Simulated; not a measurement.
All-electron atom: the thallium ion Tl+ in [Hg]. Calculated with a radial shooting solver on a logarithmic mesh with Libxc functionals: scalar-relativistic Kohn-Sham, SCAN, spin-polarised, spherical densities, finite nucleus; meta-GGA in the generalised Kohn-Sham scheme; Fermi nuclear charge, rms radius 5.4759 fm.

Local quantities along the radius. ELF = 1/(1 + alpha^2) is the electron localisation function; alpha = (tau - tau_W)/tau_unif compares the Pauli kinetic energy density with that of the uniform gas (summed over spins). tau is taken from the large components.

r (bohr),ELF,alpha
0.0008415,1.000,0.02169
0.00115,0.999,0.02350
0.001558,0.999,0.02632
0.002129,0.999,0.03099
0.002885,0.999,0.03851
0.003941,0.997,0.05196
0.005341,0.994,0.07656
0.007297,0.984,0.1289
0.00989,0.943,0.2460
0.01351,0.775,0.5390
0.01831,0.452,1.101
0.02502,0.339,1.396
0.0339,0.543,0.9173
0.04632,0.738,0.5964
0.06277,0.634,0.7600
0.08575,0.354,1.350
0.1162,0.533,0.9368
0.1588,0.712,0.6357
0.2152,0.372,1.298
0.294,0.443,1.122
0.3984,0.719,0.6250
0.54,0.492,1.016
0.7377,0.352,1.358
0.9997,0.649,0.7349
1.366,0.560,0.8868
1.851,0.400,1.224
2.529,0.371,1.303
3.427,0.316,1.470
4.682,0.126,2.628
6.345,0.015,8.173

On this mesh the ELF has minima near r = 0.025, 0.086, 0.25, 0.63 bohr, which separate the shells, and maxima near 0.046 (0.74), 0.16 (0.71), 0.40 (0.72), 1.2 (0.65).

The calculation behind this took 0.26 s of wall time on one thread (processor not recorded).
